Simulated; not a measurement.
`CC(N)[SiH2]N` + `[NH2][GeH2][NH2]` → `N[SiH2][NH][GeH2][NH2]` + `CCN`  (ligand exchange at the Si–C bond)

Program: an electronic-structure code. Geometries: PBE0-D4/def2-TZVP. ΔE: electronic, gas phase. CCSD(T)/CBS adds triple-zeta CCSD(T) − MP2 to the extrapolated MP2 energy (def2 sets, frozen cores). Functionals use def2-TZVPP. B3LYP here is the variant with VWN-RPA as its local correlation; programs differ in this. For Ge outer-core shells are correlated without core-valence functions, which leaves a few kJ/mol of doubt a bond. Scalar relativity is left out up to krypton. One conformer a species, not always the lowest.

`CC(N)[SiH2]N`:

Cartesian coordinates in Å:
```
C 0.559 1.461 1.119
C -0.350 0.439 0.458
N -0.913 0.995 -0.774
Si 0.610 -1.099 -0.063
N -0.301 -1.991 -1.227
H 1.356 1.769 0.438
H -0.001 2.358 1.406
H 1.017 1.059 2.027
H -1.125 0.144 1.186
H -1.387 1.873 -0.589
H -1.598 0.358 -1.162
H 0.824 -2.009 1.098
H 1.935 -0.646 -0.580
H -0.357 -2.992 -1.141
H -0.268 -1.718 -2.197
```

`[NH2][GeH2][NH2]`:

Z-matrix (Å, degrees):
```
Ge
N 1 1.832
N 1 1.832 2 103.7
H 1 1.547 2 105.1 3 -123.1
H 1 1.547 2 116.8 3 115.1
H 2 1.010 1 115.2 3 168.1
H 2 1.010 1 114.4 3 -63.9
H 3 1.010 1 115.2 2 168.1
H 3 1.010 1 114.5 2 -63.9
```

`N[SiH2][NH][GeH2][NH2]`:

```xyz
14

N    -0.312    1.484   -2.395
Si    0.367    0.345   -1.312
N    -0.759   -0.096   -0.101
Ge   -0.428   -0.221    1.709
N     0.653   -1.611    2.231
H    -0.651    2.379   -2.081
H    -0.018    1.511   -3.357
H     1.547    0.809   -0.521
H     0.815   -0.763   -2.203
H    -1.664   -0.433   -0.397
H    -1.799   -0.431    2.369
H     0.292    1.057    2.159
H     1.620   -1.503    1.959
H     0.337   -2.526    1.941
```

`CCN`:

```xyz
10

C     0.143   -0.955   -0.467
C     0.372    0.199    0.497
N    -0.516    1.339    0.340
H     0.847   -1.773   -0.288
H     0.267   -0.628   -1.504
H    -0.870   -1.356   -0.363
H     1.400    0.561    0.400
H     0.277   -0.159    1.527
H    -1.481    1.052    0.453
H    -0.437    1.721   -0.595
```

Question: Is it downhill or uphill in electronic energy at CCSD(T)/CBS, and by how much? (An estimate is asked.)

Answer: Computed: Downhill: ΔE = -88.3 kJ/mol.

Question: What do these levels give: PBE-D4, r2SCAN-D4, PBE0-D4, ωB97X-V, PBE, r2SCAN, PBE0, B3LYP, SCS-MP2/def2-TZVPP, SCS-MP2/def2-QZVPP, HF/CBS(def2), CCSD/CBS(def2)? (An estimate is asked.)

Answer: The calculation gave: PBE-D4 -79.5, r2SCAN-D4 -86.7, PBE0-D4 -83.6, ωB97X-V -86.2, PBE -81.1, r2SCAN -87.0, PBE0 -84.9, B3LYP -90.8, SCS-MP2/def2-TZVPP -92.3, SCS-MP2/def2-QZVPP -92.1, HF/CBS(def2) -104.3, CCSD/CBS(def2) -89.9 kJ/mol.

Largest T1 diagnostic among the species: 0.011.

From PBE to PBE0 (25 % exact exchange), in def2-TZVPP and without D4, ΔE moves by −3.7 kJ/mol. In def2-TZVPP, CCSD(T) changes the Hartree–Fock value by +14.2 kJ/mol (the triples alone add +1.6 kJ/mol) and MP2 changes it by +13.5 kJ/mol.

Wall-clock times of runs on species here (9 to 15 atoms): PBE-D4/def2-TZVPP single point (4 runs), 1.1 to 6.5 s each on 2 to 4 threads, plus one NVIDIA H100 GPU for one of the runs; PBE0-D4/def2-TZVPP single point (4 runs), 1.1 to 4.4 s each on 2 to 4 threads, plus one NVIDIA H100 GPU for one of the runs; wB97X-V/def2-TZVPP single point (4 runs), 2.8 to 8.5 s each on 2 to 4 threads, plus one NVIDIA H100 GPU for one of the runs; MP2/def2-QZVPP single point (4 runs), 7 to 31 s each on 2 to 4 threads, plus one NVIDIA H100 GPU for one of the runs; CCSD(T)/def2-TZVPP single point (4 runs), 14 s to 12 min each on 2 to 4 threads, plus one NVIDIA H100 GPU for one of the runs; PBE0-D4/def2-TZVP vibrational analysis (2 runs), 41 to 47 s each on 2 threads. They ran on AMD EPYC 7R13 or Arm Neoverse V2 (where recorded). Some hosts and some GPUs were shared, so the times are rough. The program was a development build.
